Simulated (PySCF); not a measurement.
3-ethylidene-1,4-pentadiene, C₇H₁₀.
Numbering: `[CH2:1]=[CH:2][C:3]([CH:4]=[CH2:5])=[CH:6][CH3:7]` (hydrogens: H8, H9 on C1; H10 on C2; H11 on C4; H12, H13 on C5; H14 on C6; H15, H16, H17 on C7)

Geometry (PBE0-D3(BJ)/def2-SVP, Å), atoms numbered from 1 in this order:
```
atom  x, y, z in Å
C1     2.521    0.240    0.030
C2     1.444   -0.511    0.294
C3     0.040   -0.232   -0.044
C4    -0.392    1.109   -0.478
C5     0.075    2.283   -0.035
C6    -0.843   -1.258    0.038
C7    -2.302   -1.233   -0.250
H8     2.453    1.201   -0.483
H9     3.519   -0.109    0.307
H10    1.601   -1.480    0.783
H11   -1.199    1.132   -1.219
H12    0.856    2.348    0.726
H13   -0.337    3.223   -0.410
H14   -0.444   -2.226    0.366
H15   -2.669   -0.242   -0.547
H16   -2.560   -1.951   -1.048
H17   -2.876   -1.546    0.639
```

All values: wB97X-D/def2-SVPD (PySCF, non-relativistic), on one gas-phase PBE0-D3(BJ)/def2-SVP geometry that isn't relaxed in the solvent. The solvent is an IEF-PCM continuum (Bondi radii, 1.10 Å for H, scaled by 1.2). Only the electrostatic response of the medium enters.

Gas phase at wB97X-D/def2-SVPD: HOMO -7.97 eV, LUMO 0.82 eV, dipole 0.79 D.

Question: What does the continuum do to the energy, the frontier levels and the dipole at wB97X-D/def2-SVPD in cyclohexane and chloroform?

Answer: 
```tsv
solvent	ε	E(solvent) − E(gas) (kcal/mol)	polarisation term (kcal/mol)	distortion of the solute (kcal/mol)	HOMO (eV)	LUMO (eV)	dipole (D)
cyclohexane	2.017	-1.09	-1.14	0.05	-7.96	0.84	0.93
chloroform	4.711	-2.07	-2.25	0.18	-7.98	0.83	1.05
```

The first energy column is the sum of the next two and covers electrostatics alone. From cyclohexane to chloroform the lowering changes by a factor 1.89, Onsager's factor (ε − 1)/(2ε + 1) by 1.76 and ε itself by 2.3.

Question: Give the dipole vector in the frame of the coordinates (D, pointing from negative to positive charge), gas and chloroform.

Answer: Gas (-0.71, -0.34, -0.04), solvent (-0.93, -0.49, -0.05). Its length changes by +33 % and its direction by 2°.

Question: How does the static polarisability (wB97X-D/def2-SVPD, frozen core, with the continuum's full static response) change?

Answer: 
```
     medium  isotropic (au)  principal values (au)  ⟨r²⟩ of the electrons (bohr²)
        gas            93.0      61.1, 86.4, 131.4                          922.4
cyclohexane           106.3      68.7, 97.0, 153.3                          921.9
 chloroform           119.0     77.4, 106.6, 173.0                          921.5
```

The isotropic value in chloroform is 1.28 times the gas-phase one; no cavity-field correction is applied. ⟨r²⟩ is taken about the centre of nuclear charge.

Note: wB97X-D ran without an empirical dispersion term, which enters the total energy and its gradient alone.

Cost: 3 timed runs behind this (TDDFT wB97X-D/def2-SVPD; inputs of 17 atoms) took 42 to 50 s of wall time each, on one thread (processor not recorded).
